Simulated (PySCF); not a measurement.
**Checking a proposed structure**

A compound C5H9OPSi gives the data below (simulated from a calculation) and was assigned the structure `CC1=C[P@@H](=O)C([SiH3])=C1`.

¹³C{¹H} NMR (computed): δ 161.0 (C), 150.4 (CH), 118.1 (CH), 118.0 (CH), 7.4 (CH3).

¹H NMR (500 MHz, computed): δ 7.66 (m, 1H), 6.65 (m, 1H), 6.50 (m, 1H), 4.00 (m, 3H), 1.52 (m, 3H).

[PySCF 2.14: GFN2-xTB structure; shielding tensors at PBE0/pcSseg-1 (GIAO); one conformer; no solvent model; averaged over atoms made equivalent by symmetry, fast rotation or ring inversion; non-relativistic Hamiltonian]

Scale: ¹H (31.72 ppm) and ¹³C (186.93 ppm) against TMS (reference shieldings calculated alike).

Problem. Compare with the shifts computed for the proposed structure, pairing carbons in order of shift.

Solution. Mapped SMILES: `[CH3:1][C:2]1=[CH:3][P@@H:4](=[O:5])[C:6]([SiH3:7])=[CH:8]1` (H(Xn): hydrogen on atom n).

```
atom  computed for proposal  given list  difference
  C8                  159.8       161.0        -1.2
  C2                  159.7       150.4        +9.3
  C6                  145.5       118.1       +27.4
  C3                  135.5       118.0       +17.5
  C1                   21.7         7.4       +14.3
```

The rms difference is 16.4 ppm and the largest +27.4 ppm at C6 (fully substituted alkene carbon). The carbon types in order of shift don't match either: CH, C, C, CH, CH3 for the proposal against C, CH, CH, CH, CH3 in the data. The proposal doesn't fit.

Problem. Which isomer fits?

Solution. `CP([SiH3])c1ccco1`.

- δC 161.0: substituted aromatic carbon next to the ring oxygen.
- δC 150.4: aromatic CH next to the ring oxygen.
- δC 118.1, 118.0: aromatic CH.
- δH 7.66: hydrogen on an aromatic CH next to the ring oxygen; ring-current deshielding.

Other isomers checked: C[P@]1(=O)C=CC=C1[SiH3] (rms 18.1 ppm).

This is the structure that produced the data.

Splittings by ³¹P in the carbon and heteronuclear signals aren't shown, as no couplings were computed. Shifts are as computed. Against solution values, carbons near 30 ppm lie about +3 ppm off and those near 130 ppm about +5 ppm. Of 1211 compounds with measured shifts, 218 miss one by over three times the rms of a fit or turn the order of signals round; such compounds aren't used in these exercises. No couplings were computed; multiplicities are counted from neighbouring protons, with m where these are inequivalent, close in shift, in a saturated or five-membered ring or joined by F or P, and br s for small geminal =CH2 splittings.

Time and hardware: 3 timed runs behind this (PBE0/pcSseg-1 NMR shielding; inputs of 17 atoms) took 26 to 93 s of wall time each, on one thread of Arm Neoverse N1 or Arm Neoverse V2 (where recorded). Some hosts were shared, so the times are rough.
